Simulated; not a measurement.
Po2+, configuration [Hg] 6p2. Calculated with a radial shooting solver on a logarithmic mesh with Libxc functionals: scalar-relativistic Kohn-Sham, BLYP, spin-polarised, spherical densities, finite nucleus; open shells are filled with parallel spins first (spin-orbit coupling, left out, can overturn this in heavy ions); Fermi nuclear charge, rms radius 5.5628 fm.

Unscreened Slater integrals over Kohn-Sham orbitals (hartree). They are taken over the spin-up orbitals.

| integral | value |
|---|---|
| F0(6p,6p) | 0.36401 |
| F2(6p,6p) | 0.19968 |
| F0(6p,6s) | 0.39979 |
| G1(6p,6s) | 0.24926 |
| F0(6p,5d) | 0.44545 |
| F2(6p,5d) | 0.14361 |
| G1(6p,5d) | 0.052928 |
| G3(6p,5d) | 0.046140 |
| F0(6p,5p) | 0.45749 |
| F2(6p,5p) | 0.11207 |
| G0(6p,5p) | 0.019125 |
| G2(6p,5p) | 0.025990 |
| F0(6s,6s) | 0.45483 |
| F0(6s,5d) | 0.53684 |
| G2(6s,5d) | 0.10846 |
| F0(6s,5p) | 0.55782 |
| G1(6s,5p) | 0.044275 |
| F0(5d,5d) | 0.76946 |
| F2(5d,5d) | 0.40404 |
| F4(5d,5d) | 0.27105 |
| F0(5d,5p) | 0.85279 |
| F2(5d,5p) | 0.43485 |
| G1(5d,5p) | 0.53316 |
| G3(5d,5p) | 0.33291 |
| F0(5p,5p) | 0.97616 |
| F2(5p,5p) | 0.52685 |

Derived for the open shells (J is the average intra-shell exchange parameter used in DFT+U). 6p: J = F2/5 = 0.03994 hartree.

Run time: the run behind this needed 0.39 s of wall time on one thread (processor not recorded).
